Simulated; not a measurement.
Results of a calculation; reference values are marked as such.
All-electron atom: Pa V in [Rn] 5f1.

Level of theory: scalar-relativistic Kohn-Sham, r2SCAN, spin-polarised, spherical densities, finite nucleus; open shells are filled with parallel spins first (spin-orbit coupling, left out, can overturn this in heavy ions); meta-GGA in the generalised Kohn-Sham scheme; Fermi nuclear charge, rms radius 5.6995 fm (a radial shooting solver on a logarithmic mesh with Libxc functionals).

Energy parts (eV):
| part | energy |
|---|---|
| total | -739915.21 |
| kinetic | 865317.79 |
| electron-nucleus | -1865361.46 |
| Hartree | 272694.89 |
| exchange-correlation | -12566.42 |

Orbitals (lengths in bohr, moments of r in powers of bohr; r(90%) holds 90 % of the orbital's charge):
orbital  occ.  eigenvalue (eV)  r(90%)   <1/r>
1s down     1        -113055.3  0.0257   120.2
1s up       1        -113055.3  0.0257   120.2
2s down     1        -21118.04  0.0910   28.35
2s up       1        -21118.04  0.0910   28.35
2p down     3        -17623.46  0.0885   23.82
2p up       3        -17623.46  0.0885   23.82
3s up       1        -5354.843   0.221   10.47
3s down     1        -5354.713   0.221   10.47
3p up       3        -4378.287   0.231   9.190
3p down     3        -4378.153   0.231   9.190
3d up       5        -3512.308   0.217   8.528
3d down     5        -3512.209   0.217   8.528
4s up       1        -1391.349   0.466   4.558
4s down     1        -1391.283   0.466   4.558
4p up       3        -1070.969   0.506   4.027
4p down     3        -1070.923   0.506   4.027
4d up       5        -741.1767   0.538   3.635
4d down     5        -741.1226   0.538   3.635
4f up       7        -390.4472   0.562   3.286
4f down     7        -390.3360   0.562   3.286
5s up       1        -337.0388   0.965   2.035
5s down     1        -336.6501   0.964   2.037
5p up       3        -238.8864    1.09   1.763
5p down     3        -238.3216    1.09   1.765
5d up       5        -132.7749    1.32   1.462
5d down     5        -132.0144    1.31   1.464
6s up       1         -82.6273    2.10  0.8867
6s down     1         -81.8809    2.11  0.8834
6p up       3         -57.4968    2.50  0.7325
6p down     3         -56.9241    2.51  0.7291
5f up       1         -37.7595    2.16  0.9460
5f down     0         -36.8803    2.17  0.9451

The highest occupied level is 5f up at -37.760 eV. For comparison, the ionisation energy in NIST's Atomic Spectra Database is 44.3 eV (theoretical). In exact Kohn-Sham theory the highest level is minus the ionisation energy, but local and semilocal functionals leave it too shallow, through self-interaction and a potential that decays too fast; potentials with the right tail come closer. The density falls to 0.001 e/bohr^3 at r = 3.45 bohr. The electron density at the nucleus is 6.295e+06 e/bohr^3 (large components only). Spin moment in Bohr magnetons: 1.

The run behind this took 0.36 s of wall time on one thread (processor not recorded).
